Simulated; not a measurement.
Reactions of `ClCCCCCl`.

Program: an electronic-structure code. Geometries: PBE0-D4/def2-TZVP. ΔE: electronic, gas phase. CCSD(T)/CBS is the MP2 limit (def2-TZVPP, def2-QZVPP) plus CCSD(T) − MP2 in def2-TZVPP, frozen cores. This one scheme is used for every species. Elements past krypton have def2 core potentials. For Te outer-core shells are correlated without core-valence functions, which leaves a few kJ/mol of doubt a bond. One conformer a species, not always the lowest.

(1) Order these by ΔE at CCSD(T)/CBS, lowest first. (Estimate.)
A. `ClCCCCCl` + `O[SiH2][SiH3]` → `O[SiH2][SiH2]CCl` + `CCCCl`
B. `ClCCCCCl` + H₂Te → `ClC[TeH]` + `CCCCl`
C. `ClCCCCCl` + `[AlH2][SiH3]` → `[SiH3][AlH][CH2]CCl` + `CCCl`
D. `ClCCCCCl` + HCl → `ClCCCCl` + `CCl`

Largest T1 diagnostic: 0.012, for `O[SiH2][SiH3]`.

Results:

(1) C (-32.4 kJ/mol), A (-18.4 kJ/mol), B (+14.8 kJ/mol), D (+31.5 kJ/mol).

Wall times of runs on species here: PBE0-D4/def2-TZVP vibrational analysis (11 runs), 1.5 s to 3.3 min each. They ran on 2 to 4 threads of AMD EPYC 7R13 or Arm Neoverse V1 (where recorded), plus one NVIDIA H100 GPU for one of the runs. Some shared hosts and GPUs; development build.
